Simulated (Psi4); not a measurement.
Here is a job for Psi4.
```
memory 2 GB

molecule {
0 1
Si    1.54836331   -0.57388472   -0.80676255
C     2.52231490    0.42357862    0.48166535
O    -0.05835475   -0.38274139   -0.59823254
Ge   -1.34647444    0.23745205    0.37337362
H     1.79421136   -2.01076021   -0.65884835
H     1.79724737   -0.08880765   -2.16562084
H     2.27207347    0.10991642    1.49310777
H     3.59310654    0.30052850    0.35272538
H     2.30019037    1.48594060    0.40641767
H    -1.23661388   -0.37614740    1.73908713
H    -2.57704122   -0.19445413   -0.35745205
H    -1.20012976    1.73016368    0.43317164
}

set {
  basis sto-3g
}

energy('pbe')
print_variables()
```

Problem. What is the computed nuclear repulsion energy (PBE/STO-3G (Psi4))?

Solution. 355.5666 Eh

Problem. What is the computed dipole moment (PBE/STO-3G)?

Solution. 0.62 D

Problem. Give the number of basis functions at the level PBE/STO-3G.

Solution. 45

Problem. Predict the total energy from PBE/STO-3G.

Solution. -2455.1582 Eh
